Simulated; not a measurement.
Results at the PBE0-D4/def2-TZVP geometry: HOMO–LUMO gap (B3LYP/def2-TZVPP) 4.59 eV; LUMO energy (B3LYP/def2-TZVPP) -1.66 eV; size of the dipole moment (ωB97M-V/def2-TZVPP) 1.38 D.

Each molecule was computed in one conformer, which needn't be the lowest.

Which molecule gave them?
A. `CC[O][InH2]`
B. `[CH3][InH][CH2]O`
C. `[AlH2][S][SiH3]`
D. `BCB(B)F`

B. The others give `[AlH2][S][SiH3]`: 5.76, -1.77, 0.83; `CC[O][InH2]`: 5.29, -1.74, 1.54; `BCB(B)F`: 5.56, -2.40, 1.18.

B3LYP here is the variant with VWN-RPA as its local correlation; programs differ in this.

Wall-clock times of runs on species here: PBE0-D4/def2-TZVP vibrational analysis (3 runs), 71 s to 5.3 min each. They ran on 2 threads of Arm Neoverse V1 or Intel Xeon at 2.8 GHz (where recorded). Some shared hosts; development build.
